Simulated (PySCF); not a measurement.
**Calculated NMR data**

No relativistic terms, averaged over atoms made equivalent by symmetry, fast rotation or ring inversion, single conformer, isolated molecule. GIAO PBE0/pcSseg-1 shieldings; GFN2-xTB geometry; PySCF 2.14.0 with density-fitted response routines.

Chemical shifts δ = σref − σ; ¹H and ¹³C vs TMS, all at this level. Splittings of carbon signals by F and P are missing where no couplings were computed. Where no couplings were computed, multiplicities follow the n + 1 count of equivalent neighbours, and m marks all less simple cases (inequivalent or close neighbours, rings, F or P nearby). Shifts are as computed. Against solution values, carbons near 30 ppm lie about +3 ppm off and those near 130 ppm about +5 ppm. Of 1211 compounds with measured shifts, 218 miss one by over three times the rms of a fit or turn the order of signals round; such compounds aren't used in these exercises.

Compound 1 (C₇H₁₀O₄). ¹H NMR (600 MHz, computed): δ 5.22 (m, 1H), 4.54 (q, 2H), 1.35 (t, 3H), 1.05 (m, 2H), 0.78 (m, 2H). ¹³C{¹H} NMR (computed): δ 164.1 (C), 163.5 (C), 65.3 (CH2), 51.3 (CH), 15.9 (CH3), 8.0 (CH2). Structure: SMILES C1(OC(C(OCC)=O)=O)CC1.

Compound 2 (C₇H₇OP). ¹H NMR (600 MHz, computed): δ 9.43 (m, 2H), 8.90 (m, 2H), 2.72 (s, 3H). ¹³C{¹H} NMR (computed): δ 201.1, 165.6, 138.3, 138.2, 28.8. Structure: `CC(=O)c1ccpcc1`.

Compound 3 (C₅H₁₃OPSi). ¹H NMR (600 MHz, computed): δ 4.11 (m, 1H), 3.99 (m, 1H), 2.07 (m, 2H), 1.78 (m, 2H), 1.30 (m, 2H), 1.18 (m, 3H), 1.00 (m, 2H). ¹³C{¹H} NMR (computed): δ 31.1, 20.3, 4.1. Structure: `CP1(=O)CC[SiH2]CC1`.

Compound 4 (C₇H₇OP). ¹H NMR (600 MHz, computed): δ 7.12 (m, 2H), 6.62 (m, 2H), 3.14 (m, 1H), 2.73 (m, 1H), 2.08 (m, 1H). ¹³C{¹H} NMR (computed): δ 152.2 (CH), 138.1 (CH), 92.2 (CH), 84.9 (C), 33.5 (CH2). Structure: `C#CP1(=O)C=CCC=C1`.

Cost: 4 timed runs behind this (PBE0/pcSseg-1 NMR shielding; inputs of 16 to 21 atoms) took 25 s to 3.2 min of wall time each, on one thread of Arm Neoverse N1 or Intel Xeon 6975P-C (where recorded). Some hosts were shared with other jobs.
